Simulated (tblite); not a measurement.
A tight-binding relaxation on `C=Cc1c[n]([GeH3])nc1[SiH3]`.

Computed with GFN2-xTB geometry optimisation, gas phase (tblite 0.8.0). Start geometry: from a force field or distance geometry. The command runs a driver script over a list of jobs; the input below is this job's line of settings and its coordinates in Å.

Command:
```bash
OMP_NUM_THREADS=1 python probes_run.py task.json out
```

Input:
```
{"job": {"kind": "relax", "xc": "GFN2-xTB", "basis": "xTB"}, "charge": 0, "multiplicity": 1}
C     -1.838700    -2.228300    -0.991300
C     -1.827300    -1.016700    -0.432200
C     -0.558000    -0.310200    -0.108300
C      0.732800    -0.723400    -0.326400
N      1.558400     0.230600     0.132000
Ge     3.415700     0.134900     0.155700
N      0.866400     1.246100     0.616600
C     -0.433400     0.949300     0.479400
Si    -1.793000     2.045900     1.059100
H     -2.800700    -2.704200    -1.191700
H     -0.943500    -2.752100    -1.259600
H     -2.769600    -0.552200    -0.178800
H      1.055100    -1.668600    -0.734300
H      4.017300     1.563600     0.054900
H      3.911100    -0.707200    -1.037100
H      3.873900    -0.522000     1.497300
H     -2.811000     2.180300     0.004300
H     -1.251600     3.371000     1.374300
H     -2.413500     1.472500     2.266900
```

Output:
```
step      E/eV     max force
  0    -687.42384    1.925
  1    -687.52834    0.721
  2    -687.56719    0.475
  3    -687.59795    0.380
  4    -687.61027    0.484
  5    -687.62297    0.404
  6    -687.63197    0.291
  7    -687.63878    0.185
  8    -687.64299    0.237
  9    -687.64732    0.248
... (73 lines left out)
 83    -687.69726    0.040
 84    -687.69746    0.037
 85    -687.69759    0.021
 86    -687.69763    0.025
 87    -687.69768    0.016
 88    -687.69771    0.016
 89    -687.69780    0.016
 90    -687.69784    0.017
 91    -687.69787    0.014
 92    -687.69789    0.009
```

«max force» is the largest atomic force in eV/Å.

Problem. From which step on does the largest force stay under 0.1 eV/Å, and how much energy is left to gain from there?

Solution. From step 28 (0.087 eV/Å), 10.5 meV above the end.

Main results: energy lowered by 6.3 kcal/mol over 92 steps; largest atomic force 0.009 eV/Å at the end.

Problem. Where do the atoms end?

Solution. 0.224 Å rms from the input after alignment:
```
atom  x, y, z in Å
C1    -1.9742   -2.2546   -0.9778
C2    -1.8178   -1.0684   -0.4021
C3    -0.5508   -0.4278   -0.1386
C4     0.7335   -0.8669   -0.3930
N5     1.5876    0.0877    0.0294
Ge6    3.4058    0.2811    0.1980
N7     0.9126    1.1270    0.5511
C8    -0.3753    0.8490    0.4634
Si9   -1.6775    2.0551    1.0648
H10   -2.9507   -2.6755   -1.1448
H11   -1.1360   -2.8466   -1.3051
H12   -2.6825   -0.4983   -0.0857
H13    1.1038   -1.7699   -0.8401
H14    3.6421    1.7339    0.0140
H15    4.0346   -0.5784   -0.8537
H16    3.7899   -0.1907    1.5639
H17   -2.5382    2.4206   -0.0672
H18   -1.0164    3.2334    1.6158
H19   -2.5004    1.3985    2.0887
```
Labels such as C1 count atoms from 1, the log's own numbers from 0.
